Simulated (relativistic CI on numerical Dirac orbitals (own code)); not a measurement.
Inner-shell lines of Pm⁴¹⁺

Computed by Dirac-Coulomb-Breit CI, separate exchange-only KLI orbitals for each configuration, a model potential for QED, valence Slater integrals scaled by 0.85 (own radial code, finite nucleus).

Configuration list (outside the closed core 1s2 2s2 3s2 3p6): 2p6 3d2, 2p5 3d3, 2p5 3d2 4s, 2p5 3d2 4d. Levels of other configurations are missing.

The table holds the strongest lines. The upper levels have an inner-shell vacancy. Auger decay, open to those above the ionisation limit, is not computed, and radiative decays to configurations outside the model are missing too. Absolute energies can be off by a few tenths of a per cent, and at this charge the scaling can make term splittings too narrow, so close lines can change order. LS names give the leading component, which can be well under half, for lower levels too. Brackets number the levels in order of energy.

| E (eV) | Upper | Lower | A (s⁻¹) | gA (s⁻¹) |
| --- | --- | --- | --- | --- |
| 5664.8 | 2p5 3d3 3G°_5 [69] | 2p6 3d2 3F_4 [7] | 2.24e+14 | 2.47e+15 |
| 5673.0 | 2p5 3d3 3F°_4 [48] | 2p6 3d2 3F_3 [3] | 2.82e+14 | 2.53e+15 |
| 5678.8 | 2p5 3d3 1H°_5 [58] | 2p6 3d2 1G_4 [5] | 4.03e+14 | 4.44e+15 |
| 5680.4 | 2p5 3d3 3P°_2 [76] | 2p6 3d2 3P_2 [8] | 4.66e+14 | 2.33e+15 |
| 5680.9 | 2p5 3d3 1P°_1 [81] | 2p6 3d2 1S_0 [9] | 6.68e+14 | 2.00e+15 |
| 5682.8 | 2p5 3d3 3G°_3 [31] | 2p6 3d2 3F_2 [1] | 5.29e+14 | 3.70e+15 |
| 5683.9 | 2p5 3d3 3D°_3 [78] | 2p6 3d2 3P_2 [8] | 4.24e+14 | 2.97e+15 |
| 5684.2 | 2p5 3d3 3D°_1 [33] | 2p6 3d2 3F_2 [1] | 8.08e+14 | 2.42e+15 |
| 5685.2 | 2p5 3d3 3F°_2 [35] | 2p6 3d2 3F_2 [1] | 7.77e+14 | 3.89e+15 |
| 5685.4 | 2p5 3d3 1G°_4 [66] | 2p6 3d2 1G_4 [5] | 9.33e+14 | 8.39e+15 |
| 5686.1 | 2p5 3d3 3F°_3 [63] | 2p6 3d2 3P_2 [4] | 3.66e+14 | 2.56e+15 |
| 5686.1 | 2p5 3d3 3F°_4 [77] | 2p6 3d2 3F_4 [7] | 1.00e+15 | 9.02e+15 |
| 5686.1 | 2p5 3d3 1D°_2 [57] | 2p6 3d2 3F_3 [3] | 4.49e+14 | 2.24e+15 |
| 5686.5 | 2p5 3d3 3G°_3 [36] | 2p6 3d2 3F_2 [1] | 3.71e+14 | 2.60e+15 |
| 5686.7 | 2p5 3d3 3S°_1 [65] | 2p6 3d2 3P_2 [4] | 7.21e+14 | 2.16e+15 |
| 5687.6 | 2p5 3d3 3D°_1 [52] | 2p6 3d2 3P_0 [2] | 6.81e+14 | 2.04e+15 |
| 5690.2 | 2p5 3d3 3P°_1 [71] | 2p6 3d2 3P_1 [6] | 7.14e+14 | 2.14e+15 |
| 5690.4 | 2p5 3d3 3F°_3 [60] | 2p6 3d2 3F_3 [3] | 3.21e+14 | 2.25e+15 |
| 5690.7 | 2p5 3d3 3D°_2 [68] | 2p6 3d2 3P_2 [4] | 5.32e+14 | 2.66e+15 |
| 5690.9 | 2p5 3d3 3D°_3 [70] | 2p6 3d2 1G_4 [5] | 6.20e+14 | 4.34e+15 |
| 5691.0 | 2p5 3d3 1P°_1 [80] | 2p6 3d2 3P_2 [8] | 7.67e+14 | 2.30e+15 |
| 5691.3 | 2p5 3d3 3D°_2 [62] | 2p6 3d2 3F_3 [3] | 4.42e+14 | 2.21e+15 |
| 5693.6 | 2p5 3d3 3F°_3 [63] | 2p6 3d2 3F_3 [3] | 3.98e+14 | 2.79e+15 |
| 5694.1 | 2p5 3d3 1F°_3 [72] | 2p6 3d2 1G_4 [5] | 3.62e+14 | 2.53e+15 |
| 5694.8 | 2p5 3d3 3D°_3 [79] | 2p6 3d2 3F_4 [7] | 9.24e+14 | 6.47e+15 |
| 6199.3 | 2p5 3d3 3H°_4 [103] | 2p6 3d2 3F_4 [7] | 2.26e+14 | 2.04e+15 |
| 6199.6 | 2p5 3d3 3F°_2 [82] | 2p6 3d2 3F_2 [1] | 4.43e+14 | 2.21e+15 |
| 6205.7 | 2p5 3d3 3F°_3 [91] | 2p6 3d2 3P_2 [4] | 3.33e+14 | 2.33e+15 |
| 6207.6 | 2p5 3d3 3F°_4 [92] | 2p6 3d2 1G_4 [5] | 6.93e+14 | 6.24e+15 |
| 6209.9 | 2p5 3d3 3G°_5 [106] | 2p6 3d2 3F_4 [7] | 5.31e+14 | 5.84e+15 |
| 6210.2 | 2p5 3d3 3G°_4 [107] | 2p6 3d2 3F_4 [7] | 3.54e+14 | 3.19e+15 |
| 6211.1 | 2p5 3d3 3D°_2 [90] | 2p6 3d2 3F_3 [3] | 6.62e+14 | 3.31e+15 |
| 6211.2 | 2p5 3d3 3F°_3 [108] | 2p6 3d2 3F_4 [7] | 3.74e+14 | 2.62e+15 |
| 6213.1 | 2p5 3d3 3D°_3 [111] | 2p6 3d2 3P_2 [8] | 3.74e+14 | 2.62e+15 |
| 6214.3 | 2p5 3d3 3D°_3 [96] | 2p6 3d2 1G_4 [5] | 4.45e+14 | 3.11e+15 |

Time and hardware: the calculation behind this needed 0.7 s on one thread (processor not recorded).
